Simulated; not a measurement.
Fr V, configuration [Hg] 6p3 (the NIST ground configuration). Calculated with a radial shooting solver on a logarithmic mesh with Libxc functionals: scalar-relativistic Kohn-Sham, BLYP, spin-polarised, spherical densities, point nucleus; open shells are filled with parallel spins first (spin-orbit coupling, left out, can overturn this in heavy ions).

Unscreened Slater integrals over Kohn-Sham orbitals (eV). They are taken over the spin-up orbitals. Empty in this configuration: 5f.

integral     value
F0(6p,6p)   12.189
F2(6p,6p)   6.7491
F0(6p,6s)   13.146
G1(6p,6s)   8.3833
F0(6p,5d)   14.718
F2(6p,5d)   5.0755
G1(6p,5d)   1.7014
G3(6p,5d)   1.5742
F0(6p,5p)   15.109
F2(6p,5p)   4.2294
G0(6p,5p)  0.74976
G2(6p,5p)   1.0321
F0(6p,5f)   12.486
F2(6p,5f)   6.2944
G2(6p,5f)   5.2250
G4(6p,5f)   3.7104
F0(6s,6s)   14.517
F0(6s,5d)   17.002
G2(6s,5d)   3.2421
F0(6s,5p)   17.588
G1(6s,5p)   1.5222
F0(6s,5f)   13.701
G3(6s,5f)   5.0528
F0(5d,5d)   23.790
F2(5d,5d)   12.594
F4(5d,5d)   8.5219
F0(5d,5p)   25.907
F2(5d,5p)   13.419
G1(5d,5p)   16.604
G3(5d,5p)   10.426
F0(5d,5f)   16.136
F2(5d,5f)   6.6982
F4(5d,5f)   4.0317
G1(5d,5f)   7.1726
G3(5d,5f)   4.3537
G5(5d,5f)   3.0734
F0(5p,5p)   28.862
F2(5p,5p)   15.591
F0(5p,5f)   16.698
F2(5p,5f)   5.8802
G2(5p,5f)   3.8502
G4(5p,5f)   2.5978
F0(5f,5f)   13.031
F2(5f,5f)   6.4637
F4(5f,5f)   4.1576
F6(5f,5f)   3.0239

Derived for the open shells (J is the average intra-shell exchange parameter used in DFT+U). 6p: J = F2/5 = 1.350 eV.

Timing: the calculation behind this took 0.45 s on one thread (processor not recorded).
